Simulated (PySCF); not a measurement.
```xyz
15

C     -1.8599    -0.3754    -1.0926
C     -2.0725     0.7448    -0.2731
C     -1.0272     1.3010     0.4526
C      0.2407     0.7230     0.3507
Se     1.8138     1.2698     1.2153
C      2.6727    -0.1434     0.3452
C      1.8419    -0.8633    -0.4495
C      0.4758    -0.4067    -0.4699
C     -0.6017    -0.9481    -1.1930
H     -2.6952    -0.7981    -1.6554
H     -3.0700     1.1850    -0.2043
H     -1.1965     2.1725     1.0890
H      3.7369    -0.3170     0.5040
H      2.1790    -1.7240    -1.0310
H     -0.4379    -1.8200    -1.8312
```

Charge 0, multiplicity 1.

Q: Give the Mulliken and meta-Löwdin atomic charges from PBE0-D3(BJ)/def2-TZVP // PBE0-D3(BJ)/def2-SVP (PySCF).

A: 
| atom | Mulliken (e) | meta-Löwdin (e) |
|---|---|---|
| C1 | -0.09 | -0.13 |
| C2 | -0.13 | -0.13 |
| C3 | -0.19 | -0.13 |
| C4 | -0.02 | -0.12 |
| Se5 | 0.15 | 0.29 |
| C6 | -0.17 | -0.27 |
| C7 | -0.26 | -0.15 |
| C8 | 0.22 | -0.01 |
| C9 | -0.26 | -0.12 |
| H10 | 0.12 | 0.12 |
| H11 | 0.12 | 0.12 |
| H12 | 0.12 | 0.12 |
| H13 | 0.15 | 0.14 |
| H14 | 0.13 | 0.13 |
| H15 | 0.11 | 0.12 |
